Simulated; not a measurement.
The gradient vanishes at this geometry of SiH6.

```xyz
7

Si     0.0000    -0.4435     0.0000
H      0.0000     0.9562     0.9841
H      0.0000     0.9562    -0.9841
H      1.4762    -0.1914     0.0000
H      0.0000     1.3299     0.0000
H     -1.4762    -0.1914     0.0000
H      0.0000    -1.9745     0.0000
```
Charge 0, spin multiplicity 1.

Task: A frequency calculation with PBE/def2-TZVP, restricted follows. What does it show?

Result: First-order saddle, 1489i cm⁻¹. Vibrational wavenumbers (cm⁻¹): 1489i, 570, 808, 872, 945, 976 (the lowest ones). The lowest imaginary mode moves mainly H5, H2, H3, H4, H6. Stepping along it and relaxing lowers the energy by 2.76 eV: it ends as separated H4Si + H2 (closest contact H2···H5 3.3 Å), SMILES [H][H].[SiH4], and the point group is then Cs (very flat minimum (lowest mode 20 cm⁻¹; its symmetry is not resolved)). At the end point: Distances between the pieces and their soft modes are only loosely converged.
